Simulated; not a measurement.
The numbers below are computed, except where a source is named.
Valence configurations of Rn2+. Level of theory: Dirac Kohn-Sham, PBEsol, spin-unpolarised, spherical densities, point nucleus; open shells are shared between the two j in proportion to 2j + 1 (a radial shooting solver on a logarithmic mesh with Libxc functionals). Energies are relative to [Hg] 6p4; eigenvalues in eV.

| valence | E (eV) | e(4f5/2) | e(4f7/2) | e(5d3/2) | e(5d5/2) | e(6p1/2) |
|---|---|---|---|---|---|---|
| [Hg] 6p4 | 0.000 | -239.69 | -232.65 | -68.440 | -63.988 | -28.231 |
| [Xe] 4f14 5d10 6s1 6p5 | 15.293 | -241.42 | -234.38 | -69.998 | -65.525 | -29.055 |
| [Xe] 4f13 5d10 6s1 6p6 | 237.13 | -264.26 | -257.04 | -77.636 | -72.795 | -31.068 |
| [Xe] 4f12 5d10 6s2 6p6 | 463.04 | -286.00 | -278.59 | -83.959 | -78.770 | -32.296 |
| [Xe] 4f13 5d10 6s2 6p5 | 220.85 | -262.57 | -255.34 | -76.121 | -71.301 | -30.276 |
| [Xe] 4f13.5 5d10 6s1.5 6p5 | 115.66 | -251.92 | -244.79 | -73.033 | -68.387 | -29.664 |
| [Xe] 4f14 5d8 6s2 6p6 | 88.102 | -254.13 | -247.07 | -78.743 | -73.983 | -31.739 |
| [Xe] 4f13.5 5d10 6s2 6p4.5 | 107.80 | -251.06 | -243.92 | -72.260 | -67.625 | -29.257 |

NIST lists [Hg] 6p4 as the ground configuration; this level of theory agrees among the configurations tried. The energies are those of spherical spin-averaged densities, not of single terms.

Cost: 8 timed runs behind this needed 0.24 to 0.26 s of wall time each (median 0.26 s), on one thread (processor not recorded).
